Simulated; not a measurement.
Reactions of `C[O][AlH2]`.

Isolated molecules relaxed with PBE0-D4/def2-TZVP; ΔE leaves out vibrations. CCSD(T)/CBS is the MP2 limit (def2-TZVPP, def2-QZVPP) plus CCSD(T) − MP2 in def2-TZVPP, frozen cores. This one scheme is used for every species. DFT in def2-TZVPP. B3LYP here is the variant with VWN-RPA as its local correlation; programs differ in this. No spin–orbit coupling; open shells (•) take unrestricted orbitals. For Br, Ga outer-core shells are correlated without core-valence functions, which leaves a few kJ/mol of doubt a bond. Scalar relativity is left out up to krypton. Each species was taken in one conformer, which may not be the lowest.

```
                                                                reaction  B2PLYP (eV)  MP2/CBS(def2) (eV)  B3LYP-D4 (eV)  ωB97X-V (eV)  CCSD(T)/CBS(def2) (eV)
`C[O][AlH2]` + `[SiH3][SiH2][GaH2]` → `[AlH2][SiH2][SiH2][GaH2]` + CH₃OH         1.37                1.34           1.31          1.30                    1.26
                        `C[O][AlH2]` + `CCBr` → `[AlH2][CH2]CBr` + CH₃OH         1.60                1.56           1.57          1.55                    1.53
                           `C[O][AlH2]` + `NCF` → `FC[NH][AlH2]` + CH₃OH         0.51                0.47           0.51          0.49                    0.46
                                         `C[O][AlH2]` → `[AlH3]` + `C=O`         2.50                2.69           2.51          2.57                    2.57
                                  `C[O][AlH2]` → `[CH3]`• + `[O][AlH2]`•         4.18                4.71           4.10          4.30                    4.34
                    `C[O][AlH2]` + `CC(N)=S` → `CNC(C)=S` + `[OH][AlH2]`        -0.31               -0.42          -0.30         -0.31                   -0.37
       `C[O][AlH2]` + orthosilicic acid → `O[Si](O)(O)[O][AlH2]` + CH₃OH        -0.22               -0.25          -0.24         -0.23                   -0.26
                      `C[O][AlH2]` + `CC(O)O` → `CC(O)[O][AlH2]` + CH₃OH         0.06                0.03           0.04          0.04                    0.03
                           `C[O][AlH2]` + `NCN` → `NC[NH][AlH2]` + CH₃OH         0.44                0.39           0.42          0.42                    0.39
                         `C[O][AlH2]` → `[CH2]` (triplet) + `[OH][AlH2]`         3.84                3.95           3.89          4.05                    3.87
```

Largest T1 diagnostic: 0.018, for `[O][AlH2]`•.

Wall times of runs on species here (3 to 12 atoms): PBE0-D4/def2-TZVPP single point (22 runs), 0.35 to 7 s each on 2 to 4 threads; B3LYP-D4/def2-TZVPP single point (22 runs), 0.45 to 11 s each on 2 to 4 threads; PBE0-D4/def2-TZVP relaxation (22 runs), 1.1 s to 3.8 min each on 2 to 4 threads; CCSD(T)/def2-QZVPP single point (8 runs), 4.9 to 87 s each on 2 threads, plus one NVIDIA H100 GPU for one of the runs; CCSD(T)/def2-TZVPP single point (22 runs), 0.85 s to 8.6 min each on 2 to 4 threads, plus one NVIDIA H100 GPU for one of the runs; PBE0-D4/def2-TZVP vibrational analysis (20 runs), 1.9 s to 6 min each on 2 to 4 threads. They ran on various AMD EPYC and Arm Neoverse processors (where recorded). Some hosts and some GPUs were shared, so the times are rough. The program was a development build.
